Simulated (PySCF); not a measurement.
Someone meant to run MP2/STO-3G (PySCF) on C$_{6}$H$_{8}$, triplet, geometry from GFN2-xTB (a higher spin typed on purpose: for a closed-shell molecule this is an excited state).

PySCF was given this input:
```python
from pyscf import gto, scf, mp

mol = gto.M(
    atom='''
C     0.29204972   -1.33373480    0.37611126
C     1.38596674   -0.46486984    0.08158482
C     1.16947575    0.83789033   -0.27190093
C    -0.15697248    1.35345216   -0.38617111
C    -1.29335822    0.41863186   -0.41164593
C    -1.04697997   -0.76025336    0.58594219
H     2.38896484   -0.86311532    0.11710703
H     2.00163683    1.50401583   -0.44409629
H    -0.32770576    2.41592597   -0.34561868
H    -1.39716864   -0.04195927   -1.40249004
H    -2.23303014    0.92384547   -0.17885317
H    -1.82763550   -1.51658489    0.48127050
H    -1.13258388   -0.32731124    1.59089290
''',
    basis='sto-3g',
    spin=2,
    verbose=4,
)

mf = scf.UHF(mol)
mf.kernel()

pt = mp.MP2(mf)
pt.kernel()
print('E(MP2) = %.10f' % pt.e_tot)
mf.analyze()
```

Output, abridged:

```
Traceback (most recent call last):
  File "input.py", line 3, in <module>
  File "site-packages/pyscf/gto/mole.py", line 119, in M
  File "site-packages/pyscf/gto/mole.py", line 2604, in build
  File "site-packages/pyscf/gto/mole.py", line 2392, in nelec
RuntimeError: Electron number 43 and spin 2 are not consistent
Note mol.spin = 2S = Nalpha - Nbeta, not 2S+1
```

### Question
Why isn't this the intended calculation, and what should change?

### Answer
The line of atom 7 (H) was lost. The program stops before any SCF cycle: `RuntimeError: Electron number 43 and spin 2 are not consistent`. Mend: put the missing hydrogen line back.
```diff
+H     0.42643304   -2.40151465    0.33826598
```
The mended run converges to -229.27772 Eh.
